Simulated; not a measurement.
CH6AlNO at its PBE0-D4/def2-TZVP geometry, where that method's forces vanish. The species carries charge 0 and has multiplicity 1. The bonds changed during the relaxation, so this is another structure than the one it started from.

```
atom   x (Å)   y (Å)   z (Å)
  N1  -0.551  -0.701  -0.054
  C2  -0.014   0.061   1.130
  O3   0.767   1.051   0.597
 Al4   0.573   0.651  -1.126
  H5  -1.559  -0.651  -0.137
  H6  -0.276  -1.675  -0.063
  H7   0.551  -0.636   1.764
  H8  -0.861   0.450   1.711
  H9  -0.399   1.573  -1.986
 H10   1.770  -0.124  -1.835
```

**Question.** For each bond, give half the difference of the two atoms' forces along it (eV/Å; positive pushes the atoms apart) under PBE-D4, r2SCAN-D4, B3LYP-D4, ωB97M-V in def2-TZVPP. (An estimate is asked.)

**Answer.** Computed: 
```
   bond  length (Å)  PBE-D4  r2SCAN-D4  B3LYP-D4  ωB97M-V
  N1–C2       1.508    0.15       0.28      0.30     0.18
 N1–Al4       2.060    0.04      -0.01      0.15     0.15
  N1–H5       1.012    0.17      -0.04     -0.06    -0.07
  N1–H6       1.012    0.17      -0.03     -0.06    -0.07
  C2–O3       1.369    0.33       0.19      0.28     0.30
  C2–H7       1.099    0.08      -0.07     -0.17    -0.18
  C2–H8       1.099    0.08      -0.07     -0.17    -0.18
 O3–Al4       1.779    0.31       0.04      0.12     0.11
 Al4–H9       1.592   -0.03      -0.02     -0.12    -0.14
Al4–H10       1.593   -0.03      -0.02     -0.12    -0.14
```

B3LYP here is the variant with VWN-RPA as its local correlation; programs differ in this.

Wall-clock times of runs on this molecule (10 atoms): PBE-D4/def2-TZVPP single point, 2.9 s; PBE0-D4/def2-TZVPP single point, 3.2 s; r2SCAN-D4/def2-TZVPP single point, 6 s; B97M-V/def2-TZVPP single point, 11 s; PBE0-D4/def2-TZVP relaxation, 27 s; PBE0-D4/def2-TZVP vibrational analysis, 2.2 min. They ran on 2 threads of Arm Neoverse V2. The hosts were shared, and the program was a development build.
